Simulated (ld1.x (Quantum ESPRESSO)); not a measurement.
LDA (PZ) TM dataset for Hf, scalar-relativistic all-electron reference.

| Property | Result |
| --- | --- |
| Element | hafnium |
| Generator | ld1.x (Quantum ESPRESSO) 7.5 |
| Type | norm-conserving Troullier–Martins (Kleinman–Bylander form) |
| Functional | LDA (PZ) |
| Relativity | scalar-relativistic |
| Frozen core | [Kr] 4d10 4f14 5s2 |
| Valence charge | 10 |
| Reference configuration | 5p6 5d2 6s2 6p0 |
| Partial waves | 6s (bound): rc 2.30 bohr; 5p (bound): rc 1.85 bohr; 5d (bound): rc 2.90 bohr |
| Local potential | the d channel |
| Core correction | none |

Q: Estimate the cutoffs (Ry, on a coarse ladder) from which the occupation-weighted sum of valence levels, in a spherical-Bessel basis at the reference potential, stays within 10 and 1 mRy of its value at 400 Ry.

A: 35 Ry and 45 Ry.

Q: Does the potential have ghost states?

A: Ghost state, extra bound levels that the all-electron valence spectrum of the same l lacks: s at -22.2 eV. A true bound ghost makes a file unfit for plane-wave use.

Q: Which valence shell sets the plane-wave cutoff?

A: 5p: its level needs 35 Ry to come within 1 mRy, against 25 Ry for 6s.

Q: Tests: 5p6 5d2 6s1 6p0; 5p6 5d2 6s0 6p0; 5p6 5d1 6s0 6p0; 5p6 5d2 6s0 6p1; 5p5 5d2 6s2 6p0; 5p6 5d2.5 6s1.5 6p0; 5p6 5d0 6s0 6p0. Which has the largest error in its energy relative to the reference configuration, and how large is it?

A: 5p5 5d2 6s2 6p0, with -335 meV (all-electron minus pseudo) on +41.22 eV.

Time and hardware: the run behind this needed 2.4 s of wall time on one thread (processor not recorded).
